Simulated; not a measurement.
Gas-phase electronic energies from the program, PBE0-D4/def2-TZVP geometries. CCSD(T)/CBS adds triple-zeta CCSD(T) − MP2 to the extrapolated MP2 energy (def2 sets, frozen cores). Functionals use def2-TZVPP. B3LYP here is the variant with VWN-RPA as its local correlation; programs differ in this. Each species was taken in one conformer, which may not be the lowest.

Consider the formal exchange of groups at the Si–H bond: `CO[SiH](N)F` + `CC1=CC1C` → `CO[Si](C)(N)F` + `CC1=CC1`.

`CO[SiH](N)F`:

```xyz
11

C     0.010    0.207   -1.898
O     0.383    0.463   -0.562
Si   -0.028   -0.459    0.713
N     0.280    0.462    2.091
F    -1.565   -0.870    0.510
H    -1.066    0.033   -1.989
H     0.542   -0.663   -2.297
H     0.277    1.079   -2.497
H     0.692   -1.746    0.799
H     0.382    0.046    3.000
H     0.092    1.449    2.132
```

`CC1=CC1C`:

Z-matrix (Å, degrees):
```
C
C 1 1.467
H 1 1.094 2 110.4
H 1 1.094 2 110.4 3 117.8
H 1 1.092 2 111.7 3 -121.1
C 2 1.291 1 151.7 3 121.4
C 2 1.498 1 143.8 3 -60.1
H 6 1.078 2 149.8 1 -0.0
C 7 1.510 2 121.8 1 -71.8
H 7 1.095 2 117.7 1 76.1
H 9 1.095 7 111.5 2 90.4
H 9 1.093 7 110.7 2 -29.9
H 9 1.095 7 111.3 2 -149.9
```

`CO[Si](C)(N)F`:

```xyz
14

C    -1.144    1.615    1.040
O    -0.078    0.696    0.948
Si    0.354   -0.103   -0.404
C     1.763   -1.190    0.083
N    -1.000   -0.842   -1.127
F     0.859    0.918   -1.531
H    -1.995    1.306    0.423
H    -1.464    1.668    2.082
H    -0.823    2.611    0.721
H     2.563   -0.606    0.542
H     2.169   -1.709   -0.788
H     1.438   -1.942    0.806
H    -1.105   -0.865   -2.127
H    -1.540   -1.556   -0.670
```

`CC1=CC1`:

Z-matrix (Å, degrees):
```
C
C 1 1.466
H 1 1.091 2 111.7
H 1 1.094 2 110.4 3 121.1
H 1 1.094 2 110.4 3 -121.1
C 2 1.289 1 152.0 3 0.0
C 2 1.499 1 143.5 3 -180.0
H 6 1.077 2 150.1 1 0.0
H 7 1.092 2 119.7 1 -74.1
H 7 1.092 2 119.7 1 74.1
```

| level | ΔE (kJ/mol) | difference from CCSD(T)/CBS |
| --- | --- | --- |
| r2SCAN-D4 | -48.4 | -4.1 |
| B3LYP-D4 | -45.6 | -1.3 |
| ωB97M-V | -47.7 | -3.4 |
| B2PLYP | -43.4 | 0.9 |
| PBE | -43.8 | 0.5 |
| MP2/def2-TZVPP | -42.8 | 1.5 |
| HF/def2-QZVPP | -39.5 | 4.8 |
| SCS-MP2/def2-QZVPP | -40.3 | 4.0 |
| HF/CBS(def2) | -39.4 | 4.9 |
| CCSD/CBS(def2) | -44.2 | 0.1 |
| CCSD(T)/CBS | -44.3 | 0 |

Largest T1 diagnostic among the species: 0.011.

CCSD(T)/CBS has its own doubt, a few kJ/mol and more with outer-core shells, so smaller differences from it don't rank the levels.

Wall times of runs on species here (10 to 14 atoms): PBE0-D4/def2-TZVPP single point (4 runs), 1.5 to 2.9 s each on 2 to 4 threads, plus one NVIDIA H100 GPU for one of the runs; B97M-V/def2-TZVPP single point (2 runs), 4.2 to 4.4 s each on 4 threads; MP2/def2-QZVPP single point (4 runs), 5.5 to 31 s each on 2 to 4 threads, plus one NVIDIA H100 GPU for one of the runs; PBE0-D4/def2-TZVP vibrational analysis (2 runs), 58 to 87 s each on 4 threads. They ran on various AMD EPYC and Arm Neoverse processors (where recorded). Some hosts and some GPUs were shared with other jobs. The program was a development build.
